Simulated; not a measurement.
Lr III, configuration [Rn] 5f14 7s1.

All-electron calculation, Dirac Kohn-Sham, Slater X-alpha with alpha = 0.667, spin-unpolarised, spherical densities, finite nucleus; Fermi nuclear charge, rms radius 5.95 fm (estimated from 0.836 A^(1/3) + 0.57 fm). Program: a radial shooting solver on a logarithmic mesh with Libxc functionals.

Energy parts (eV):
part                   energy
total             -1025781.23
kinetic            1349731.58
electron-nucleus  -2734667.10
Hartree             374521.09
exchange            -15366.79

Orbitals (lengths in bohr, moments of r in powers of bohr):
orbital  occ.  eigenvalue (eV)       <r^4>  small-component weight
1s1/2       2        -153156.5   1.050e-07                1.66e-01
2s1/2       2        -29932.96  0.00001334                4.02e-02
2p1/2       2        -29044.23   7.280e-06                4.06e-02
2p3/2       4        -22221.44  0.00001721                3.25e-02
3s1/2       2        -7826.739   0.0004748                1.40e-02
3p1/2       2        -7404.984   0.0003914                1.40e-02
3p3/2       4        -5787.479   0.0007294                1.16e-02
3d3/2       4        -5121.788   0.0004477                1.15e-02
3d5/2       6        -4818.363   0.0005296                1.10e-02
4s1/2       2        -2128.356    0.009149                5.32e-03
4p1/2       2        -1928.884    0.009005                5.23e-03
4p3/2       4        -1483.790     0.01557                4.29e-03
4d3/2       4        -1168.972     0.01531                4.08e-03
4d5/2       6        -1091.404     0.01762                3.87e-03
4f5/2       6        -676.1556     0.01577                3.52e-03
4f7/2       8        -654.2266     0.01685                3.44e-03
5s1/2       2        -509.4213      0.1441                1.90e-03
5p1/2       2        -424.9488      0.1636                1.79e-03
5p3/2       4        -305.9607      0.2884                1.43e-03
5d3/2       4        -182.4066      0.4305                1.20e-03
5d5/2       6        -165.0065      0.5073                1.12e-03
6s1/2       2         -85.3463       3.452                4.63e-04
6p1/2       2         -59.5249       5.416                3.75e-04
6p3/2       4         -40.9463       12.00                2.51e-04
5f5/2       6         -27.9898       2.787                6.38e-04
5f7/2       8         -25.3295       3.325                6.03e-04
7s1/2       1         -17.5159       148.1                6.85e-05

The highest occupied level is 7s1/2 at -17.516 eV. The density falls to 0.001 e/bohr^3 at r = 4.04 bohr.

Run time: the run behind this took 0.21 s (wall time) on one thread (processor not recorded).
